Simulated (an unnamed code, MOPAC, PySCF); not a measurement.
Si29H34S (one Si=S double bond), neutral singlet in the gas phase. 

Z-matrix (Å, degrees):
```
Si
Si 1 2.3499
Si 1 2.3509 2 110.45
Si 1 2.3532 2 108.57 3 -118.94
Si 1 2.3532 2 108.57 4 -122.11
Si 4 2.3553 1 109.20 2 -178.13
H 6 1.5108 4 109.33 1 177.03
Si 6 2.3534 7 109.32 4 113.66
H 8 1.5074 6 113.56 7 45.03
H 8 1.5464 9 106.04 6 115.95
Si 10 2.1444 8 151.29 9 -179.98
S 11 1.9908 10 102.66 8 179.98
Si 8 2.3534 9 113.56 10 115.95
H 13 1.5108 8 109.32 9 -45.03
Si 4 2.3555 1 110.73 2 59.90
H 15 1.5114 4 108.03 1 -179.96
Si 5 2.3555 1 110.73 2 -59.89
H 17 1.5114 5 108.03 1 179.95
Si 6 2.3559 7 110.90 8 120.40
H 19 1.5042 6 110.65 7 50.19
H 19 1.5105 20 108.01 6 118.53
Si 13 2.3559 14 110.90 8 -120.40
H 22 1.5042 13 110.65 14 -50.20
H 22 1.5105 23 108.01 13 -118.53
Si 4 2.3561 1 109.97 2 -62.79
H 25 1.5092 4 110.03 1 -177.65
Si 5 2.3561 1 109.97 2 62.79
H 27 1.5092 5 110.03 1 177.64
Si 15 2.3580 16 110.22 4 -122.57
H 29 1.5040 15 111.99 16 49.67
H 29 1.5104 30 108.16 15 118.69
Si 29 2.3579 30 112.60 31 118.71
H 32 1.5115 29 109.90 30 -52.46
Si 17 2.3580 18 110.21 5 122.56
H 34 1.5040 17 111.99 18 -49.70
H 34 1.5104 35 108.16 17 -118.69
Si 34 2.3579 35 112.59 36 -118.72
H 37 1.5115 34 109.90 35 52.49
Si 17 2.3584 18 110.05 5 -121.73
H 39 1.5046 17 111.74 18 50.24
H 39 1.5104 40 108.12 23 179.97
Si 39 2.3584 40 112.43 23 -61.47
H 42 1.5116 39 109.86 40 -53.13
Si 15 2.3584 16 110.05 4 121.74
H 44 1.5046 15 111.74 16 -50.25
H 44 1.5104 45 108.12 20 -179.90
Si 44 2.3584 45 112.42 20 61.53
H 47 1.5116 44 109.86 45 53.13
Si 22 2.3602 23 113.40 40 58.94
H 49 1.5114 22 109.49 23 50.13
Si 47 2.3611 48 109.72 3 123.50
H 51 1.5036 47 112.45 48 -48.70
H 51 1.5111 52 107.82 47 -117.57
Si 42 2.3611 43 109.72 3 -123.50
H 54 1.5036 42 112.45 43 48.68
H 54 1.5111 55 107.82 52 -179.86
Si 27 2.3616 28 110.70 5 -123.69
H 57 1.5047 27 111.08 28 50.81
H 57 1.5092 58 108.27 35 -176.88
Si 57 2.3610 58 112.70 35 -58.30
H 60 1.5117 57 109.26 58 -51.08
Si 60 2.3610 61 109.26 2 -124.50
H 62 1.5047 60 112.69 61 51.10
H 62 1.5092 63 108.27 30 176.92
```
Charge 0, multiplicity 1.

All levels are single points at this geometry (PBE-D3(BJ)/def2-SVP); Pople sets use spherical d functions. Orbital energies aren't observables, and empty levels follow the basis.

```
level                                HOMO (eV)  LUMO (eV)  gap (eV)  dipole (D)  vertical IE, Delta-SCF (eV)
-----------------------------------  ---------  ---------  --------  ----------  ---------------------------
B3LYP-D3(BJ)/def2-SVP in unnamed         -5.84      -2.60      3.24        4.58                         7.15
CAM-B3LYP-D3(BJ)/def2-SVP in unnamed     -7.17      -1.47      5.70        4.93                            –
PBE-D3(BJ)/def2-SVP in unnamed           -5.13      -3.21      1.92        4.23                         6.99
HF/STO-3G in PySCF                       -4.40       5.38      9.78        4.70                            –
AM1 in MOPAC                             -8.83      -2.46      6.37        4.29                            –
PM3 in MOPAC                             -8.09      -2.97      5.12        5.00                            –
PM6 in MOPAC                             -8.23      -2.63      5.60        4.28                            –
PM7 in MOPAC                             -8.39      -1.98      6.41        4.88                            –
```

The unnamed code is a program for electronic structure.
